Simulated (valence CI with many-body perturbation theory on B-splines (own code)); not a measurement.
Th⁵⁹⁺: calculated level list

Level of theory: valence CI with perturbative core correlation (CI+MBPT): three valence electrons over a frozen Dirac-Fock core [Ar] 3d10, a basis of 11 s, 11 p, 10 d, 8 f, 5 g, 2 h functions for each j, with the one-electron correlation potential Σ1, the two-electron term Σ2, the three-electron term Σ3, Breit, model QED; selected CI, second order for the rest, scaled by the run's own slope (own B-spline code, finite nucleus).

No measured spectrum was set against this ion. As an estimate, large intervals hold to a few tenths of a per cent, small ones and those within an open d or f shell to about a per cent.

Levels 136 to 171 of 171, with energies above the lowest level, (4s^2 4p1/2) J=1/2. "Leading %" is the weight of the configuration and term that name the level; weights of strongly mixed levels are sums over their largest components and can fall short, so below about 35 % the name and the second component can differ from the true leading terms, or belong to a minority configuration. In the jj column 3d3/2^4 stands for four electrons in 3d with j = 3/2.

```
No.  Configuration  Term     J  E (eV)  Leading %   Second component              Leading jj      g
136         4p.4d2   2H°   9/2  1390.7         22    21 % 4p.4d2 4G°    4p1/2 4d5/2^2 (79 %)  1.097
137         4p.4d2   4D°   7/2  1391.5         25    18 % 4p.4d2 2F°    4p1/2 4d5/2^2 (76 %)  1.186
138         4p.4d2   2D°   3/2  1392.3         28    22 % 4p.4d2 2P°    4p1/2 4d5/2^2 (87 %)  1.259
139         4p.4d2   2F°   5/2  1392.4         38    22 % 4p.4d2 2D°    4p1/2 4d5/2^2 (87 %)  1.058
140         4p2.4d    2P   1/2  1396.6         56     27 % 4p2.4d 2S    4p3/2^2 4d5/2 (97 %)  1.217
141       4s.4d.4f   4H°   7/2  1397.5         86  12 % 4s.4d.4f 2G°   4s 4d3/2 4f5/2 (99 %)  0.694
142         4p.4d2   2P°   1/2  1402.4         70    20 % 4p.4d2 4D°    4p1/2 4d5/2^2 (96 %)  0.656
143       4s.4d.4f   4H°   9/2  1405.0         53  26 % 4s.4d.4f 2H°   4s 4d3/2 4f5/2 (91 %)  0.979
144       4s.4d.4f   4F°   3/2  1405.0         66  25 % 4s.4d.4f 2D°   4s 4d3/2 4f5/2 (95 %)  0.564
145         4p2.4d    2D   5/2  1405.8         75     16 % 4p2.4d 4D    4p3/2^2 4d5/2 (99 %)  1.202
146       4s.4d.4f   4F°   5/2  1406.9         40  23 % 4s.4d.4f 2D°   4s 4d3/2 4f5/2 (94 %)  1.011
147       4s.4d.4f   4G°   5/2  1415.6         66  20 % 4s.4d.4f 2F°   4s 4d3/2 4f5/2 (96 %)  0.707
148         4p2.4d    2P   3/2  1416.1         44     27 % 4p2.4d 2D    4p3/2^2 4d5/2 (96 %)  1.194
149       4s.4d.4f   4G°   7/2  1416.4         48  19 % 4s.4d.4f 2G°   4s 4d3/2 4f5/2 (79 %)  1.019
150         4p2.4d    2D   5/2  1420.9         51     18 % 4p2.4d 4P    4p3/2^2 4d5/2 (95 %)  1.169
151       4s.4d.4f   2G°   9/2  1422.9         27  27 % 4s.4d.4f 4G°   4s 4d3/2 4f7/2 (94 %)  1.151
152       4s.4d.4f   2G°   7/2  1423.4         36  26 % 4s.4d.4f 4F°   4s 4d3/2 4f7/2 (80 %)  1.083
153       4s.4d.4f   4D°   3/2  1423.4         30  26 % 4s.4d.4f 2P°   4s 4d3/2 4f5/2 (93 %)  1.302
154       4s.4d.4f   4D°   1/2  1425.2         56  32 % 4s.4d.4f 2P°   4s 4d3/2 4f5/2 (93 %)  0.453
155       4s.4d.4f   4P°   5/2  1427.9         32  25 % 4s.4d.4f 4D°   4s 4d3/2 4f7/2 (95 %)  1.293
156       4s.4d.4f   4H°  11/2  1428.6         65  23 % 4s.4d.4f 2H°   4s 4d3/2 4f7/2 (86 %)  1.131
157       4s.4d.4f   2G°   7/2  1431.0         28  25 % 4s.4d.4f 2F°   4s 4d3/2 4f7/2 (91 %)  1.122
158       4s.4d.4f   2H°   9/2  1433.1         62  17 % 4s.4d.4f 4H°   4s 4d3/2 4f7/2 (86 %)  0.969
159       4s.4d.4f   2F°   5/2  1436.6         36  26 % 4s.4d.4f 4P°   4s 4d3/2 4f7/2 (91 %)  1.159
160       4s.4d.4f   2P°   3/2  1440.2         38  32 % 4s.4d.4f 2D°   4s 4d3/2 4f7/2 (87 %)  1.080
161       4s.4d.4f   4G°   9/2  1463.7         55  29 % 4s.4d.4f 2G°   4s 4d5/2 4f5/2 (95 %)  1.125
162       4s.4d.4f   4G°   7/2  1464.9         30  29 % 4s.4d.4f 4F°   4s 4d5/2 4f5/2 (95 %)  1.153
163       4s.4d.4f   4D°   5/2  1466.3         44  27 % 4s.4d.4f 4F°   4s 4d5/2 4f5/2 (96 %)  1.172
164       4s.4d.4f   4D°   3/2  1469.7         46  23 % 4s.4d.4f 4P°   4s 4d5/2 4f5/2 (95 %)  1.146
165       4s.4d.4f   4G°  11/2  1471.1         46  31 % 4s.4d.4f 2H°   4s 4d5/2 4f5/2 (72 %)  1.177
166       4s.4d.4f   4H°  13/2  1471.6        100                     4s 4d5/2 4f7/2 (100 %)  1.223
167       4s.4d.4f   4P°   1/2  1472.3         82  16 % 4s.4d.4f 4D°   4s 4d5/2 4f5/2 (99 %)  2.205
168       4s.4d.4f   2G°   7/2  1473.4         65   9 % 4s.4d.4f 4D°   4s 4d5/2 4f5/2 (80 %)  0.958
169       4s.4d.4f   4F°   9/2  1475.9         61  31 % 4s.4d.4f 2G°   4s 4d5/2 4f7/2 (98 %)  1.236
170       4s.4d.4f   2F°   5/2  1477.1         57  24 % 4s.4d.4f 2D°   4s 4d5/2 4f5/2 (92 %)  0.925
171       4s.4d.4f   2D°   3/2  1478.6         53  32 % 4s.4d.4f 4P°   4s 4d5/2 4f5/2 (78 %)  1.067
```

The run behind this took 1.9 min (wall time) on one thread of AMD EPYC 7R43 (Zen 3). The host was shared, so the time is rough.
